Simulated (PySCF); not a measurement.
C₇H₁₂FN.
Z-matrix (Å and degrees, GFN2-xTB geometry), rows numbered from 1:
```
C 
N   1  1.4440
C   2  1.3640  1  119.47
C   3  1.3336  2  129.79  1    -1.09
F   4  1.3631  3  125.24  2     0.05
C   2  1.4313  1  119.92  3   178.37
C   6  1.5478  2  118.40  1   -52.59
C   7  1.5368  6   89.48  2   131.55
C   8  1.5367  7   90.08  6    -9.68
H   1  1.0929  2  110.71  3   -59.10
H   1  1.0864  2  109.92  3  -179.18
H   1  1.0929  2  110.71  3    60.66
H   3  1.0807  2  114.94  1   179.07
H   4  1.0759  3  123.25  2  -179.87
H   6  1.0913  2  107.83  1  -179.80
H   7  1.0870  6  113.05  2    16.19
H   7  1.0879  6  115.32  2  -109.65
H   8  1.0877  7  113.07  6   105.53
H   8  1.0880  7  115.56  6  -128.31
H   9  1.0870  6  113.08  2   -16.42
H   9  1.0877  6  115.28  2   109.39
```

Computed at PBE0/pcSseg-1 (PySCF, non-relativistic), with Q(14N) = 0.02044 b: N2, 14N (I = 1): χzz = -6.032 MHz, η = 0.020.

Task: Where would the pure quadrupole (NQR) lines of 14N at N2 fall for the rigid, isolated species?

Result: From ν± = (3/4)|χ|(1 ± η/3) and ν0 = |χ|η/2: ν+ 4.553 MHz, ν− 4.494 MHz, ν0 0.059 MHz (enamine nitrogen).

In a crystal, neighbours and librations shift these lines. GFN2-xTB frequencies show an imaginary mode (29i cm⁻¹), so this geometry is no minimum at that level. GFN2-xTB bond lengths can be off by several hundredths of an ångström, more for odd bonds, and the gradients follow them. These gradients aren't converged with respect to the basis.

One conformer stands for the species.

The PBE0/pcSseg-1 NMR shielding run behind this (21 atoms in its input) needed 3.1 min of wall time on one thread of Intel Xeon at 2.5 GHz, with a peak memory of 1 GiB. The host was shared, so the time is rough.
